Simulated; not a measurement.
Input (B3LYP-D3(BJ)/def2-TZVP):

Input:
```yaml
crystal:
  periodic: [false, false, false]
  atoms:
    - {symbol: C, position_ang: [-0.00552718, -0.01197410, 1.14845008]}
    - {symbol: C, position_ang: [0.03374773, -0.02196502, -1.12162720]}
    - {symbol: H, position_ang: [1.03910253, -0.01327802, 1.53286457]}
    - {symbol: H, position_ang: [-0.54157712, 0.89927040, 1.51820111]}
    - {symbol: H, position_ang: [-0.51396759, -0.91976598, 1.52326741]}
    - {symbol: H, position_ang: [0.50184813, 0.90636918, -1.49416611]}
    - {symbol: H, position_ang: [-1.03183047, -0.00736967, -1.48618123]}
    - {symbol: H, position_ang: [0.53744402, -0.89140957, -1.48504778]}
basis:
  gaussian:
    orbitals: def2-TZVP
hamiltonian:
  xc: b3lyp
  dispersion: d3bj
relax: {f_tol: 0.002, max_steps: 150}
```

Output:

```
Functional definition: B3LYP
integrals: 0.02 GiB planned
624 factors; their error is unknown
mean field: 0.22 GiB planned
mean field evaluation 1: about -2165.1002 eV, gradient 4.8e1 eV
mean field evaluation 2: about -2163.3635 eV, gradient 5.2e1 eV
mean field evaluation 4: about -2170.6216 eV, gradient 1.5e0 eV
mean field evaluation 8: about -2170.6074 eV, gradient 4.0e-2 eV
mean field -2170.60737332 eV, -79.7683496789 hartree, gradient 3.4e-5 eV, S^2 0.000000; 0 other end points of the search recorded, 0 dependent functions left out
the calculation of the forces begins
reference -2170.60760781 eV, -79.7683582963 hartree; 9, 9 occupied and 89, 89 virtual orbitals, 624 factors
relax step   1: F+E_penalty+E_count = -2170.75299125 eV  Δ(F+E_penalty+E_count) = +0.000e0 eV  max|allowed force component| = 1.983e0 eV/Å  Δτ_max = 0.0000 Å  (24 SCF iters, accepted)
these checks for a lower state are left out or cut short: starts, cluster_reference, orbital_swaps, neighbouring_geometries, increment
integrals: 0.02 GiB planned
624 factors; their error is unknown
mean field: 0.23 GiB planned
mean field evaluation 16: about -2172.2416 eV, gradient 1.7e-1 eV
mean field -2172.22324752 eV, -79.8277319604 hartree, gradient 1.1e-5 eV, S^2 0.000000; 0 other end points of the search recorded, 0 dependent functions left out
the calculation of the forces begins
reference -2172.22347834 eV, -79.8277404431 hartree; 9, 9 occupied and 89, 89 virtual orbitals, 624 factors
relax step   2: F+E_penalty+E_count = -2172.36433300 eV  Δ(F+E_penalty+E_count) = -1.611e0 eV  max|allowed force component| = 2.813e0 eV/Å  Δτ_max = 0.1984 Å  (25 SCF iters, accepted)
these checks for a lower state are left out or cut short: starts, cluster_reference, orbital_swaps, neighbouring_geometries, increment
integrals: 0.02 GiB planned
624 factors; their error is unknown
mean field: 0.23 GiB planned
mean field -2173.11143967 eV, -79.8603724199 hartree, gradient 1.6e-5 eV, S^2 0.000000; 0 other end points of the search recorded, 0 dependent functions left out
the calculation of the forces begins
reference -2173.11166701 eV, -79.8603807747 hartree; 9, 9 occupied and 89, 89 virtual orbitals, 624 factors
relax step   3: F+E_penalty+E_count = -2173.25822560 eV  Δ(F+E_penalty+E_count) = -8.939e-1 eV  max|allowed force component| = 1.903e0 eV/Å  Δτ_max = 0.1949 Å  (25 SCF iters, accepted)
these checks for a lower state are left out or cut short: starts, cluster_reference, orbital_swaps, neighbouring_geometries, increment
integrals: 0.02 GiB planned
624 factors; their error is unknown
mean field: 0.23 GiB planned
mean field evaluation 32: about -2173.2081 eV, gradient 1.8e-4 eV
mean field -2173.20806197 eV, -79.8639232240 hartree, gradient 1.7e-5 eV, S^2 0.000000; 0 other end points of the search recorded, 0 dependent functions left out
the calculation of the forces begins
reference -2173.20829099 eV, -79.8639316402 hartree; 9, 9 occupied and 89, 89 virtual orbitals, 624 factors
relax step   4: F+E_penalty+E_count = -2173.35542288 eV  Δ(F+E_penalty+E_count) = -9.720e-2 eV  max|allowed force component| = 2.716e-1 eV/Å  Δτ_max = 0.0402 Å  (26 SCF iters, accepted)
these checks for a lower state are left out or cut short: starts, cluster_reference, orbital_swaps, neighbouring_geometries, increment
integrals: 0.02 GiB planned
624 factors; their error is unknown
mean field: 0.23 GiB planned
mean field -2173.20949283 eV, -79.8639758072 hartree, gradient 1.7e-5 eV, S^2 0.000000; 0 other end points of the search recorded, 0 dependent functions left out
the calculation of the forces begins
reference -2173.20972261 eV, -79.8639842514 hartree; 9, 9 occupied and 89, 89 virtual orbitals, 624 factors
relax step   5: F+E_penalty+E_count = -2173.35679666 eV  Δ(F+E_penalty+E_count) = -1.374e-3 eV  max|allowed force component| = 7.959e-2 eV/Å  Δτ_max = 0.0053 Å  (27 SCF iters, accepted)
these checks for a lower state are left out or cut short: starts, cluster_reference, orbital_swaps, neighbouring_geometries, increment
integrals: 0.02 GiB planned
624 factors; their error is unknown
mean field: 0.23 GiB planned
mean field -2173.20960558 eV, -79.8639799506 hartree, gradient 1.7e-5 eV, S^2 0.000000; 0 other end points of the search recorded, 0 dependent functions left out
the calculation of the forces begins
reference -2173.20983513 eV, -79.8639883865 hartree; 9, 9 occupied and 89, 89 virtual orbitals, 624 factors
relax step   6: F+E_penalty+E_count = -2173.35693998 eV  Δ(F+E_penalty+E_count) = -1.433e-4 eV  max|allowed force component| = 1.136e-3 eV/Å  Δτ_max = 0.0013 Å  (27 SCF iters, accepted)
integrals: 0.02 GiB planned
624 factors; their error is unknown
mean field: 0.23 GiB planned
mean field evaluation 64: about -2173.2096 eV, gradient 1.7e-3 eV
mean field -2173.20960558 eV, -79.8639799506 hartree, gradient 1.7e-5 eV, S^2 0.000000; 1 other end points of the search recorded, 0 dependent functions left out
the calculation of the forces begins
reference -2173.20983513 eV, -79.8639883865 hartree; 9, 9 occupied and 89, 89 virtual orbitals, 624 factors
Total energy: -2173.35716953 eV, -79.8694028258 hartree
Atom 0 at    -0.001353    -0.008732     0.780083 Å, force     0.001136    -0.000846    -0.000224 eV/Å
Atom 1 at     0.006147    -0.006280    -0.746125 Å, force    -0.000907     0.000455    -0.000286 eV/Å
Atom 2 at     1.013794     0.000644     1.182042 Å, force    -0.000296     0.000269     0.000246 eV/Å
Atom 3 at    -0.520501     0.866372     1.176127 Å, force    -0.000226    -0.000020    -0.000793 eV/Å
Atom 4 at    -0.503092    -0.895220     1.173245 Å, force     0.000374    -0.000062    -0.000203 eV/Å
Atom 5 at     0.506532     0.880956    -1.139328 Å, force    -0.000035    -0.000083     0.000359 eV/Å
Atom 6 at    -1.008965    -0.017282    -1.148138 Å, force     0.000297     0.000453    -0.000038 eV/Å
Atom 7 at     0.526678    -0.880583    -1.142145 Å, force    -0.000343    -0.000167     0.000940 eV/Å
Dipole moment:     0.000003    -0.000003    -0.000000 e Å
```
